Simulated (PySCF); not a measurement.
Nuclear quadrupole coupling in `Cc1cn(C(C)C)nn1`

Compound: C6H11N3.
Z-matrix (Å and degrees, GFN2-xTB geometry), rows numbered from 1:
```
C 
C   1  1.4852
C   2  1.3804  1  130.02
N   3  1.3526  2  104.59  1   179.30
C   4  1.4431  3  129.13  2   179.96
C   5  1.5272  4  110.16  3    60.94
C   5  1.5276  4  110.30  3   -63.06
N   4  1.3255  3  109.66  2     0.04
N   8  1.2799  4  109.02  3    -0.01
H   1  1.0901  2  110.33  3   -81.19
H   1  1.0863  2  109.27  3   159.72
H   1  1.0883  2  110.67  3    38.83
H   3  1.0692  2  131.96  1    -0.81
H   5  1.0955  4  104.96  3   179.03
H   6  1.0877  5  110.69  4   -63.90
H   6  1.0863  5  109.89  4   176.26
H   6  1.0876  5  110.37  4    56.47
H   7  1.0879  5  110.81  4    64.03
H   7  1.0866  5  109.87  4  -176.02
H   7  1.0876  5  110.26  4   -56.31
```

Field gradients from the PBE0/pcSseg-1 density (PySCF, non-relativistic), principal values in atomic units, ordered |Vxx| ≤ |Vyy| ≤ |Vzz|:

| atom | Vxx | Vyy | Vzz |
| --- | --- | --- | --- |
| N4 | 0.1689 | 0.3885 | -0.5573 |
| N8 | 0.1857 | 0.8375 | -1.0232 |
| N9 | 0.4728 | 0.5818 | -1.0547 |

Task: Find the asymmetry η = (Vxx − Vyy)/Vzz and the couplings χ = eQV/h (234.96 MHz × Q in barn × V in au), with Q(14N) = 0.02044 b.

Result: 
```json
{"atom": "N4", "environment": "pyrrole-type nitrogen", "nucleus": "14N", "η": "0.39", "χzz (MHz)": "-2.677", "χxx (MHz)": "0.811", "χyy (MHz)": "1.866"}
{"atom": "N8", "environment": "pyridine-type nitrogen", "nucleus": "14N", "η": "0.64", "χzz (MHz)": "-4.914", "χxx (MHz)": "0.892", "χyy (MHz)": "4.022"}
{"atom": "N9", "environment": "pyridine-type nitrogen", "nucleus": "14N", "η": "0.10", "χzz (MHz)": "-5.07", "χxx (MHz)": "2.27", "χyy (MHz)": "2.79"}
```

The tensor is traceless: Vxx + Vyy + Vzz = 0.

Task: What is Vzz at N8 in SI units (1 au = 9.71736 × 10²¹ V/m²)?

Result: -1.0232 au = -9.943 × 10²¹ V/m².

Task: And the gradient at the other heavy atoms, for which no coupling is worked out here?

Result: 
| atom | environment | Vzz (au) | η |
| --- | --- | --- | --- |
| C1 | benzylic-type carbon | 0.086 | 0.43 |
| C2 | substituted aromatic carbon | 0.162 | 0.86 |
| C3 | aromatic CH next to a ring nitrogen | -0.210 | 0.40 |
| C5 | sp3 carbon bound to nitrogen | 0.332 | 0.32 |
| C6 | methyl carbon | 0.081 | 0.28 |
| C7 | methyl carbon | 0.082 | 0.29 |

Task: What couplings would deuterons (Q(2H) = 0.00286 b) have in place of the hydrogens, at this geometry?

Result: 
```tsv
atom	bonded to	bond length (Å)	Vzz (au)	η	χzz (kHz)
H10	C1	1.090	0.3099	0.02	208
H11	C1	1.086	0.3140	0.02	211
H12	C1	1.088	0.3132	0.03	210
H13	C3	1.069	0.3507	0.09	236
H14	C5	1.095	0.2831	0.04	190
H15	C6	1.088	0.3135	0.03	211
H16	C6	1.086	0.3164	0.03	213
H17	C6	1.088	0.3120	0.02	210
H18	C7	1.088	0.3132	0.03	210
H19	C7	1.087	0.3157	0.03	212
H20	C7	1.088	0.3119	0.02	210
```

Isolated species at its GFN2-xTB geometry (one conformer only). GFN2-xTB bond lengths can be off by several hundredths of an ångström, more for odd bonds, and the gradients follow them. These gradients aren't converged with respect to the basis.

Time and hardware: the PBE0/pcSseg-1 NMR shielding run behind this (20 atoms in its input) took 1.7 min of wall time on one thread (processor not recorded).
